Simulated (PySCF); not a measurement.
Compound: C₇H₈N (doublet state).
Z-matrix (Å and degrees, GFN2-xTB geometry), rows numbered from 1:
```
C 
C   1  1.2926
C   2  1.4661  1  140.65
N   3  1.4472  2  110.99  1     0.49
C   4  1.3595  3  125.32  2   -85.19
C   5  1.3673  4  108.62  3   172.99
C   6  1.4108  5  107.00  4    -0.94
C   4  1.3596  3  125.33  2    84.85
H   1  1.0796  2  121.90  3  -180.00
H   1  1.0926  2  124.09  3    -0.07
H   3  1.0957  2  109.78  1  -119.96
H   3  1.0957  2  109.83  1   121.01
H   5  1.0725  4  121.04  3    -7.87
H   6  1.0722  5  126.41  4   178.68
H   7  1.0723  6  126.53  5   179.48
H   8  1.0726  4  121.02  3     7.73
```

The hyperfine couplings belong to this conformer and change with its torsions.

As a line formula: `C=[C]Cn1cccc1` [radical].

Method used: UKS B3LYP, pcH-1 on C H N, non-relativistic, mean-field spin-orbit, GIAO in PySCF 2.14.0. One conformer (not necessarily the lowest) at the GFN2-xTB geometry, without solvent, vibrations or thermal averaging. Couplings are sensitive to structure, and on GFN2-xTB geometries they can be far from those on DFT ones. The SCF solution wasn't tested for stability.

Problem. Give the principal g shifts and their parts.

Solution. 
```csv
Δg (ppm),1,2,3
relativistic mass correction,-157,-157,-157
gauge correction,37,9,-16
orbital Zeeman/spin–orbit,-605,-66,561
total,-726,-214,388
```

So g = 2.00159, 2.00211, 2.00271 and g_iso = 2.00214; the tensor is rhombic: the two nearest values differ by 46 % of g3 − g1. 

Problem. What are the electron Larmor frequencies g μB B/h along the three axes at 3350 mT?

Solution. 93.8496, 93.8736, 93.9018 GHz for g1, g2 and g3, a range of 52.2 MHz.

Problem. What effective moment and Curie constant follow for a powder?

Solution. With the mean of g² = 4.0085 and S(S+1) = 0.75: μ_eff = √(⟨g²⟩S(S+1)) = 1.734 μB and χT = 0.12505·⟨g²⟩·S(S+1) = 0.376 cm³ K/mol (cgs; spin-Hamiltonian part alone).

Problem. At 94.129 GHz, how far is the centre of the isotropic spectrum from where a free electron (g = 2.002319) resonates?

Solution. B = hν/(g μB) with μB/h = 13.99624 MHz/mT gives 3358.76 mT for the free electron and 3359.07 mT at g_iso, 0.31 mT higher.

Problem. In a frozen sample, at which fields do the three g values resonate at 9.5, 34, 94 and 263 GHz (hyperfine left aside), and which band first spreads them over more than twice a line width of 0.5 mT?

Solution. 
| band | GHz | B(g3) mT | B(g2) mT | B(g1) mT | spread mT |
| --- | --- | --- | --- | --- | --- |
| X | 9.5 | 338.92 | 339.02 | 339.11 | 0.19 |
| Q | 34.0 | 1212.97 | 1213.33 | 1213.64 | 0.67 |
| W | 94.0 | 3353.50 | 3354.51 | 3355.37 | 1.87 |
| J | 263.0 | 9382.68 | 9385.50 | 9387.90 | 5.22 |

The spread grows in proportion to the frequency. W band is the first where it exceeds 1.0 mT.

The largest Mulliken spin populations are on C2 (+0.98), C1 (-0.16) and H10 (+0.09). No atom but C2 exceeds +0.15.

The HOMO–LUMO gaps are 6.08 eV among the α and 3.59 eV among the β orbitals.

The PySCF run behind this (16 atoms in its input) took 56 s of wall time on one thread of AMD EPYC 7B13, with a peak memory of 0.97 GiB. The host was shared with other jobs.
